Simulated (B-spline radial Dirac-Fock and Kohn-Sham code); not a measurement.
The L3-M23M23 Auger spectrum of Md⁴⁺

System: the Md⁴⁺ ion, configuration 1s2 2s2 2p6 3s2 3p6 3d10 4s2 4p6 4d10 4f14 5s2 5p6 5d10 5f11 6s2 6p6.

Method: relaxed Dirac-Fock hole states (ΔSCF) with Breit and QED corrections and a finite nucleus. Computed with a radial finite-basis atomic code. The two-hole levels come from diagonalising the Coulomb interaction among the jj configurations; intensities are independent-particle Coulomb rates. Kinetic energies are from the vacuum level. Correlation energy is missing from these numbers. Open outer shells are spectators and are not coupled to the holes.

| kinetic energy (eV) | J | leading jj holes (weight) | leading LS term (weight) |
| --- | --- | --- | --- |
| 7152.6 | 0 | M2M2 (1.00) | ³P0 (0.66) |
| 8616.8 | 2 | M2M3 (1.00) | ¹D2 (0.67) |
| 8630.4 | 1 | M2M3 (1.00) | ³P1 (1.00) |
| 10051.1 | 0 | M3M3 (1.00) | ¹S0 (0.66) |
| 10078.7 | 2 | M3M3 (1.00) | ³P2 (0.67) |

The intensity is shared as follows: 10078.7 eV 38.9 %, 8616.8 eV 34.1 %, 8630.4 eV 14.9 %, 10051.1 eV 12.1 %, 7152.6 eV 0.0 %.

The strongest line, by its leading LS label ³P2, lies at 10078.7 eV. The mean weight of the leading component is 1.00 in jj and 0.73 in LS coupling, so jj labels describe these levels better.

Run: 49 s of CPU time on 1 thread of Intel(R) Xeon(R) 6975P-C (shared host), peak memory 0.67 GiB.
